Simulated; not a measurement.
Eight cases of atomisation energy of first-row species (electronic energies, kJ/mol), geometries: B3LYP-D3(BJ)/def2-TZVP. Functionals by the program in def2-TZVPD; columns hold the difference against the high level (AFQMC by cisd_afqmc): A = CCSD(T)/CBS(cc-pVTZ,cc-pVQZ) + [CCSDT(Q) - CCSD(T)]/cc-pVDZ + core + X2C. The cases were drawn at random from those of this class that have a high level and all functionals, leaving out states under which another spin lies or may lie. Left out are anions, K, Ca, elements past Kr, ionisation of Li, Na and Mg, pi-pi* triplets of linear molecules and other triplets made from a closed-shell parent. Runs that doubt their state, and full CI more than 15 mEh from coupled cluster, are set aside; a case stays where another high level and all functionals remain. AFQMC serves as high level only in triple zeta or larger, with a steady walk, a bar under 0.8 kcal/mol and agreement with other high levels or trials where they ran; where none ran, an unstable determinant or (outside 3d species) a high T1 diagnostic also bars it, so strongly correlated cases are thinned. No case was kept or dropped by the size of a functional's miss. Each difference is the functional minus the high level; affinities count positive where energy is released, gaps as the second state minus the first. Radicals and triplets start from unrestricted determinants; spin-orbit coupling is neglected. CBS(X,Y): correlation extrapolated as X^-3, Hartree-Fock from the larger set. A bracket is a step between two methods taken in the basis named. Functionals run without relativity, which enters their misses. '+ core + X2C': CCSD(T) terms for core correlation (cc-pwCVTZ) and scalar relativity (cc-pVTZ-DK). For partners of very few electrons the exact lower level stands in for a higher one. The UHF reference of C2H4B (B[C]=C, doublet) is spin-contaminated (<S^2> up to 0.11 over the pure value in the sets run).

```tsv
case	level	value
CH5BN (SMILES C[B]N, doublet)	A	2913.5
C2H4B (SMILES B[C]=C, doublet)	A	2662.5
H3BNO (SMILES NB[O], doublet)	A	2210.7
CH4BO (SMILES [CH2]BO, doublet)	A	2675.8
H4BOF (SMILES FB.O)	A	2456.6
CH5BO (SMILES BOC)	A	3009.4
CH4BO (SMILES BO[CH2], doublet)	A	2563.6
BN2H5 (SMILES NBN)	A	2958.7
```

Predict the difference of PBE, PBE0, r2SCAN for each case and sum up.


```json
[
 {"case": "CH5BN (SMILES C[B]N, doublet)", "PBE": "66.2", "PBE0": "19.7", "r2SCAN": "20.9"},
 {"case": "C2H4B (SMILES B[C]=C, doublet)", "PBE": "78.4", "PBE0": "35.1", "r2SCAN": "41.3"},
 {"case": "H3BNO (SMILES NB[O], doublet)", "PBE": "76.8", "PBE0": "10.4", "r2SCAN": "24.9"},
 {"case": "CH4BO (SMILES [CH2]BO, doublet)", "PBE": "43.9", "PBE0": "0.9", "r2SCAN": "21.6"},
 {"case": "H4BOF (SMILES FB.O)", "PBE": "8.9", "PBE0": "-42.9", "r2SCAN": "-12.0"},
 {"case": "CH5BO (SMILES BOC)", "PBE": "30.2", "PBE0": "-15.5", "r2SCAN": "0.1"},
 {"case": "CH4BO (SMILES BO[CH2], doublet)", "PBE": "54.9", "PBE0": "6.8", "r2SCAN": "27.9"},
 {"case": "BN2H5 (SMILES NBN)", "PBE": "55.5", "PBE0": "-4.9", "r2SCAN": "-13.9"}
]
```
PBE: mean +51.8, mean absolute 51.8, median absolute 55.2, largest +78.4; PBE0: mean +1.2, mean absolute 17.0, median absolute 13.0, largest -42.9; r2SCAN: mean +13.9, mean absolute 20.3, median absolute 21.2, largest +41.3 kJ/mol. PBE lies above in 8 and below in 0 of the eight.
